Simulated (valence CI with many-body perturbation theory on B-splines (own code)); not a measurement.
The numbers below are computed, except where a source is named.
Bh43+: magnetic and hyperfine properties of the levels

Level of theory: configuration interaction combined with many-body perturbation theory (CI+MBPT): four valence electrons over a frozen Dirac-Fock core [Kr] 4d10 4f14, radial functions for each j: 11 s, 11 p, 10 d, 8 f, 5 g, 2 h, with the one-electron correlation potential Σ1 (screened to all orders), the two-electron term Σ2, the three-electron term Σ3, Breit, model QED; selected single and double excitations, second order for the rest, scaled by the run's own slope (own B-spline code, finite nucleus).

The last digits are not significant, and no measured levels were compared; by estimate large intervals hold to a few tenths of a per cent, small ones and those within an open d or f shell to about a per cent. The list stops below the first excitations out of the core. The start configuration was taken from a lighter ion of the sequence.

A/g_I is the dipole constant over the nuclear g factor μ/I (μ in nuclear magnetons, uniformly magnetised nucleus), B/Q the quadrupole constant per barn. Both hold the static response of the core; the bare values leave it out. Large factors of s and p1/2 electrons are usually good to 5 to 10 %; those of open d and f shells near neutrality can be off by tens of per cent, and small factors of p3/2, d and f electrons come from cancelling terms and can be off by a factor of two or in sign, in half-filled shells by more. B is blank for J = 1/2, where it vanishes, and for nearly pure S terms. Energies count from the lowest level. Levels with J = 0 are left out.

Levels are named by their leading jj configuration (3d3/2^4 stands for four electrons in 3d with j = 3/2), which in mixed levels can hold well under half, so a name can repeat and another be missing.

```csv
Level,E (cm⁻¹),g,A/g_I (MHz),A/g_I bare,B/Q (MHz/b),B/Q bare
(5s^2 5p1/2 5p3/2) J=1,1562900,1.497,-334000,-326000,80200,76700
(5s^2 5p1/2 5p3/2) J=2,1589500,1.168,462000,444000,150000,143000
(5s 5p1/2^2 5p3/2) J=2,2372900,1.521,1100000,1050000,153000,146000
(5s 5p1/2^2 5p3/2) J=1,2462100,1.124,-953000,-923000,93500,89500
```

Run time: the run behind this took 2.5 min of wall time on one thread of Arm Neoverse N1. The host was shared with other jobs.
